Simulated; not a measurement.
Program: an electronic-structure code.

Input:

```yaml
crystal:
  periodic: [false, false, false]
  atoms:
    - { symbol: B, position_ang: [-0.073979, -0.128963, -0.081003] }
    - { symbol: O, position_ang: [0.044477, -0.296772, 1.252387] }
    - { symbol: H, position_ang: [-0.760845, -0.123834, 1.733745] }
    - { symbol: O, position_ang: [0.958966, -0.329679, -0.911561] }
    - { symbol: H, position_ang: [1.7548, -0.597343, -0.459153] }
    - { symbol: F, position_ang: [-1.234018, 0.243291, -0.602215] }
basis:
  gaussian: { orbitals: def2-SVP }
hamiltonian:
  xc: { name: BHLYP }
md:
  timestep: 1.0
  n_steps: 25
  ensemble: nve
  temperature: 50.0
  initial_velocities: maxwell_boltzmann
  seed: 191074
  friction: 0.01
  temperature_schedule: [{ n_steps: 10, end_temperature: 100.0 }]
```

Command:

```bash
$ dft run input.yaml --threads 1 --pin off --max-ram 2048MiB --backend cpu --events-out ev --progress --plain --runs-dir out
```

**Question.** Does this input run?

**Answer.** The program refused the input.

```
Error: invalid value for `md.friction`: only applies to ensemble: nvt_langevin or npt_langevin — drop it or switch ensemble
```

Timing: the BHLYP/def2-SVP dynamics run behind this (6 atoms in its input) lasted 0.02 s of wall time on one thread of Arm Neoverse V2. The host was shared with other jobs. The program was a development build.
